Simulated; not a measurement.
Initial-state core-level shifts of neutral bohrium when its valence configuration changes from [Rn] 5f14 6d5 7s2. Method: Dirac Kohn-Sham, PBE, spin-unpolarised, spherical densities, finite nucleus; open shells fill j = l - 1/2 first; Fermi nuclear charge, rms radius 5.97 fm (estimated from 0.836 A^(1/3) + 0.57 fm); computed with a radial shooting solver on a logarithmic mesh with Libxc functionals. Shifts are changes of the shell-averaged eigenvalues in eV (positive: less bound); the change of the density at the nucleus, which sets a Mossbauer isomer shift, is in e/bohr^3, on a base of 2.244e+07.

valence                    2p       3p       3d      6s  density at nucleus
5f14 6d3 7s2 7p2       -5.472   -5.450   -5.465  -5.429                +563
5f14 6d5.5 7s1.5       +0.516   +0.517   +0.521  +0.533                -428
5f13 6d6 7s2           -7.362   -8.018   -8.004  -4.151                +620
5f14 6d4 7s1 7p2       -3.585   -3.596   -3.602  -3.609                -490
5f13 6d5 7s2 7p1       -9.964  -10.625  -10.619  -6.754                +881
5f13.5 6d4.5 7s2 7p1   -6.175   -6.502   -6.502  -4.618                +559
5f13 6d8               -5.172   -5.824   -5.796  -1.917               -1111
5f13 6d5 7s1 7p2      -11.112  -11.780  -11.773  -7.902                 +99
5f14 6d4 7s2 7p1       -2.427   -2.432   -2.439  -2.451                +239

Time and hardware: 10 timed runs behind this needed 0.24 to 0.28 s of wall time each (median 0.26 s), on one thread (processor not recorded).
